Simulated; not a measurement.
Species: I+. Configuration: [Kr] 4d10 5s1 5p4 4f1 (not the ground configuration).

All-electron calculation, Dirac Kohn-Sham, Wu-Cohen GGA, spin-unpolarised, spherical densities, finite nucleus; open shells are shared between the two j in proportion to 2j + 1; Fermi nuclear charge, rms radius 4.75 fm. Program: a radial shooting solver on a logarithmic mesh with Libxc functionals.

Energy parts (hartree):
| part | energy |
|---|---|
| total | -7116.57206 |
| kinetic | 7542.53520 |
| electron-nucleus | -17264.67598 |
| Hartree | 2785.75223 |
| exchange-correlation | -180.18351 |

Orbitals (lengths in bohr, moments of r in powers of bohr):
[
 {"orbital": "1s1/2", "occ.": "2", "eigenvalue (hartree)": "-1211.691", "<r>": "0.02723", "<r^2>": "0.001005", "<r^4>": "2.644e-06", "small-component weight": "3.81e-02"},
 {"orbital": "2s1/2", "occ.": "2", "eigenvalue (hartree)": "-187.6928", "<r>": "0.1168", "<r^2>": "0.01614", "<r^4>": "0.0004495", "small-component weight": "8.14e-03"},
 {"orbital": "2p1/2", "occ.": "2", "eigenvalue (hartree)": "-176.1821", "<r>": "0.09846", "<r^2>": "0.01193", "<r^4>": "0.0002868", "small-component weight": "8.18e-03"},
 {"orbital": "2p3/2", "occ.": "4", "eigenvalue (hartree)": "-165.2023", "<r>": "0.1041", "<r^2>": "0.01322", "<r^4>": "0.0003443", "small-component weight": "7.76e-03"},
 {"orbital": "3s1/2", "occ.": "2", "eigenvalue (hartree)": "-38.39028", "<r>": "0.3139", "<r^2>": "0.1128", "<r^4>": "0.01936", "small-component weight": "2.41e-03"},
 {"orbital": "3p1/2", "occ.": "2", "eigenvalue (hartree)": "-33.62504", "<r>": "0.3041", "<r^2>": "0.1075", "<r^4>": "0.01845", "small-component weight": "2.35e-03"},
 {"orbital": "3p3/2", "occ.": "4", "eigenvalue (hartree)": "-31.55927", "<r>": "0.3156", "<r^2>": "0.1156", "<r^4>": "0.02125", "small-component weight": "2.24e-03"},
 {"orbital": "3d3/2", "occ.": "4", "eigenvalue (hartree)": "-23.14762", "<r>": "0.2865", "<r^2>": "0.09725", "<r^4>": "0.01731", "small-component weight": "2.12e-03"},
 {"orbital": "3d5/2", "occ.": "6", "eigenvalue (hartree)": "-22.71319", "<r>": "0.2902", "<r^2>": "0.09960", "<r^4>": "0.01810", "small-component weight": "2.09e-03"},
 {"orbital": "4s1/2", "occ.": "2", "eigenvalue (hartree)": "-7.26083", "<r>": "0.7396", "<r^2>": "0.6183", "<r^4>": "0.5630", "small-component weight": "6.91e-04"},
 {"orbital": "4p1/2", "occ.": "2", "eigenvalue (hartree)": "-5.59651", "<r>": "0.7721", "<r^2>": "0.6796", "<r^4>": "0.7030", "small-component weight": "6.29e-04"},
 {"orbital": "4p3/2", "occ.": "4", "eigenvalue (hartree)": "-5.19247", "<r>": "0.8003", "<r^2>": "0.7300", "<r^4>": "0.8118", "small-component weight": "5.93e-04"},
 {"orbital": "4d3/2", "occ.": "4", "eigenvalue (hartree)": "-2.51327", "<r>": "0.9110", "<r^2>": "0.9706", "<r^4>": "1.606", "small-component weight": "4.52e-04"},
 {"orbital": "4d5/2", "occ.": "6", "eigenvalue (hartree)": "-2.44974", "<r>": "0.9222", "<r^2>": "0.9947", "<r^4>": "1.688", "small-component weight": "4.43e-04"},
 {"orbital": "4f5/2", "occ.": "0.428571", "eigenvalue (hartree)": "-0.09040", "<r>": "7.462", "<r^2>": "65.68", "<r^4>": "7148", "small-component weight": "9.85e-06"},
 {"orbital": "4f7/2", "occ.": "0.571429", "eigenvalue (hartree)": "-0.09031", "<r>": "7.482", "<r^2>": "65.96", "<r^4>": "7192", "small-component weight": "9.66e-06"},
 {"orbital": "5s1/2", "occ.": "1", "eigenvalue (hartree)": "-1.19378", "<r>": "1.868", "<r^2>": "3.921", "<r^4>": "22.75", "small-component weight": "1.30e-04"},
 {"orbital": "5p1/2", "occ.": "1.33333", "eigenvalue (hartree)": "-0.80072", "<r>": "2.142", "<r^2>": "5.187", "<r^4>": "41.03", "small-component weight": "9.90e-05"},
 {"orbital": "5p3/2", "occ.": "2.66667", "eigenvalue (hartree)": "-0.75216", "<r>": "2.222", "<r^2>": "5.578", "<r^4>": "47.39", "small-component weight": "9.25e-05"},
 {"orbital": "5d3/2", "occ.": "0", "eigenvalue (hartree)": "-0.27180", "<r>": "3.407", "<r^2>": "13.54", "<r^4>": "321.2", "small-component weight": "4.14e-05"},
 {"orbital": "5d5/2", "occ.": "0", "eigenvalue (hartree)": "-0.26779", "<r>": "3.450", "<r^2>": "13.88", "<r^4>": "337.8", "small-component weight": "4.06e-05"},
 {"orbital": "6s1/2", "occ.": "0", "eigenvalue (hartree)": "-0.27690", "<r>": "4.735", "<r^2>": "25.29", "<r^4>": "952.3", "small-component weight": "2.52e-05"}
]

The highest occupied level is 4f7/2 at -2.457 eV. The configuration is held as typed, so some empty levels lie below it. The density falls to 0.001 e/bohr^3 at r = 4.16 bohr. The electron density at the nucleus is 2.488e+05 e/bohr^3.

Time and hardware: the calculation behind this needed 0.21 s of wall time on one thread (processor not recorded).
